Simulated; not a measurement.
Species: Po+. Configuration: [Xe] 4f14 5d9 6s2 6p4 (not the ground configuration). All-electron calculation, Dirac Kohn-Sham, BLYP, spin-unpolarised, spherical densities, point nucleus; open shells fill j = l - 1/2 first. Program: a radial shooting solver on a logarithmic mesh with Libxc functionals.

Spin-orbit splittings of the eigenvalues, e(l+1/2) - e(l-1/2), with zeta = 2 splitting/(2l+1) and mean radii in bohr:

shell  occ.  splitting (eV)  zeta (eV)  <r> j=l-1/2  <r> j=l+1/2
2p        6            2458       1638      0.05291      0.06208
3p        6           552.2      368.1       0.1587       0.1754
3d       10           116.6      46.63       0.1521       0.1571
4p        6           137.0      91.36       0.3704       0.4053
4d       10           25.56      10.22       0.4079       0.4189
4f       14           5.983      1.709       0.4259       0.4319
5p        6           27.50      18.34       0.8559       0.9417
5d        9           3.586      1.434        1.133        1.170
6p        4           3.125      2.083        2.330        2.631

Time and hardware: the run behind this took 0.2 s on one thread (processor not recorded).
